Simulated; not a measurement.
Input:

Input:
```yaml
crystal:
  periodic: [false, false, false]
  atoms:
    - {symbol: Cu, position_ang: [-0.00000000, -0.00000000, -0.04943660]}
    - {symbol: H, position_ang: [0.00000000, 0.00000000, 1.43366134]}
basis:
  gaussian:
    orbitals: def2-TZVPD
hamiltonian:
  xc: {name: r2SCANh}
output: {forces: true}
```

Task: Predict the final energy.

Result: -1641.04749 Eh (r2SCANh/def2-TZVPD). The basis has 57 functions.
